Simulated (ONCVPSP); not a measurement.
**Building the ONCV potential for thulium (PBE, fully relativistic).**

thulium (Tm), optimised norm-conserving Vanderbilt (ONCV), made with ONCVPSP 4.0.1 (PBE, fully relativistic). Core [Xe] 4f12, reference 5d1 6s2. Waves: 6s: rc 2.35 bohr, ncon 4, nbas 7, qcut 3.6 1/bohr, local; p scattering state at 0.03 Ha: rc 2.35 bohr, ncon 4, nbas 7, qcut 3.8 1/bohr, 1 projector; 5d: rc 3.10 bohr, ncon 5, nbas 10, qcut 5.8 1/bohr, 2 projectors, debl 2.3 Ha. Local part: the s channel. Core correction: Teter function, fcfact 3.25, rcfact 1.3.

Open shells are filled in proportion to 2j + 1.

All-electron outer shells of the reference configuration (PBE, scalar-relativistic, ld1.x):

| shell | level (eV) | outermost node (bohr) | outermost maximum (bohr) |
| --- | --- | --- | --- |
| 4f | -9.57 | – | 0.49 |
| 6s | -4.49 | 1.46 | 3.17 |
| 5d | -1.97 | 0.71 | 1.87 |

Question: Is a potential produced?

Answer: No. ONCVPSP 4.0.1 stopped with "optimize: ERROR ps0norm > uunorm, code will stop": the continuity conditions at rc already need more norm inside rc than the all-electron wave has, so norm conservation cannot be met. It happened in the s channel.

Time and hardware: the ONCVPSP run behind this lasted 0.92 s of wall time on one thread (processor not recorded).
